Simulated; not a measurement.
Question: The mean radii <r> (bohr) of the occupied orbitals of an atom or ion are listed with their occupations. Calculated with a radial shooting solver on a logarithmic mesh with Libxc functionals: scalar-relativistic Kohn-Sham, PBEsol, spin-polarised, spherical densities, finite nucleus; Fermi nuclear charge, rms radius of each element as measured or else 0.836 A^(1/3) + 0.57 fm.

| orbital | occ. | <r> |
|---|---|---|
| 1s up | 1 | 0.01106 |
| 1s down | 1 | 0.01106 |
| 2s up | 1 | 0.04636 |
| 2s down | 1 | 0.04636 |
| 2p up | 3 | 0.04521 |
| 2p down | 3 | 0.04521 |
| 3s up | 1 | 0.1203 |
| 3s down | 1 | 0.1203 |
| 3p up | 3 | 0.1279 |
| 3p down | 3 | 0.1279 |
| 3d up | 5 | 0.1173 |
| 3d down | 5 | 0.1173 |
| 4s up | 1 | 0.2573 |
| 4s down | 1 | 0.2573 |
| 4p up | 3 | 0.2836 |
| 4p down | 3 | 0.2836 |
| 4d up | 5 | 0.2928 |
| 4d down | 5 | 0.2928 |
| 4f up | 7 | 0.2806 |
| 4f down | 7 | 0.2806 |
| 5s up | 1 | 0.5154 |
| 5s down | 1 | 0.5154 |
| 5p up | 3 | 0.5894 |
| 5p down | 3 | 0.5894 |
| 5d up | 5 | 0.6748 |
| 5d down | 5 | 0.6746 |
| 6s up | 1 | 1.111 |
| 6s down | 1 | 1.107 |
| 6p up | 3 | 1.411 |
| 6p down | 3 | 1.396 |
| 5f up | 7 | 0.9005 |
| 5f down | 7 | 0.8941 |
| 7s up | 1 | 2.829 |
| 6d up | 2 | 2.236 |
| 7p up | 1 | 3.879 |

Name the element and its charge. Open shells, if any, are filled with parallel spins first.

Answer: Z = 105, dubnium, charge +1: Db+ in [Rn] 5f14 6d2 7s1 7p1. The 1s radius gives Z: for a bare nucleus <r> = (2 gamma + 1)/(2Z) with gamma = sqrt(1 - (Z/c)^2), 0.01088 bohr for Z = 105, and screening makes it slightly larger (0.01106 here). The occupations add up to 104, and the charge is Z minus that.

Timing: the run behind this needed 0.37 s of wall time on one thread (processor not recorded).
